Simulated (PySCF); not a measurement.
`C[NH+](C)[GaH3-]`, C₂H₁₀GaN: coupling constants with relativity

Geometry:
```csv
atom,x (Å),y (Å),z (Å)
C1,-0.568,1.256,-0.704
N2,-0.248,0.160,0.209
C3,-1.079,-1.022,-0.008
Ga4,1.831,-0.338,0.118
H5,-1.631,1.545,-0.646
H6,-0.342,0.940,-1.733
H7,0.062,2.124,-0.470
H8,-0.379,0.483,1.169
H9,-0.812,-1.798,0.721
H10,-0.880,-1.418,-1.014
H11,-2.155,-0.792,0.077
H12,1.864,-1.454,1.244
H13,2.439,1.084,0.468
H14,1.881,-0.813,-1.393
```

[PySCF 2.14.0: indirect couplings; PBE0/pcJ-1 (dyall-v2z on Ga), gas phase, finite nuclei, PBE0-D3(BJ)/def2-SVP geometry]

Non-relativistic values:
```tsv
coupling	atoms	J (Hz)
1J(69Ga,15N)	Ga4 – N2	15.7
1J(69Ga,1H)	Ga4 – H12/H13/H14	627.7
2J(69Ga,13C)	Ga4 – C1/C3	0.5
2J(69Ga,1H)	Ga4 – H8	-3.4
3J(69Ga,1H)	Ga4 – H5/H6/H7/H9/H10/H11	5.1
```

**Question.** What do two-component X2C with spin–orbit coupling give?

**Answer.** 
| coupling | atoms | with spin–orbit (Hz) |
| --- | --- | --- |
| 1J(69Ga,15N) | Ga4 – N2 | 20.0 |
| 1J(69Ga,1H) | Ga4 – H12/H13/H14 | 704.3 |
| 2J(69Ga,13C) | Ga4 – C1/C3 | 0.6 |
| 2J(69Ga,1H) | Ga4 – H8 | -3.0 |
| 3J(69Ga,1H) | Ga4 – H5/H6/H7/H9/H10/H11 | 5.5 |

The largest listed coupling, 1J(69Ga,1H), ends at 1.12 times its non-relativistic value. Equivalent partners are averaged, as under fast rotation. In the static structure 3J(69Ga,1H) spreads over 11.3, 3.7, 1.6, 1.7, 3.6, 11.3 Hz. Couplings to strongly quadrupolar nuclei (69Ga) are seldom resolved in solution.

Of two timed runs behind this (inputs of 14 atoms), the shorter took 89 s of wall time and the longer 2.1 min, on one thread of Arm Neoverse V1. The hosts were shared with other jobs.
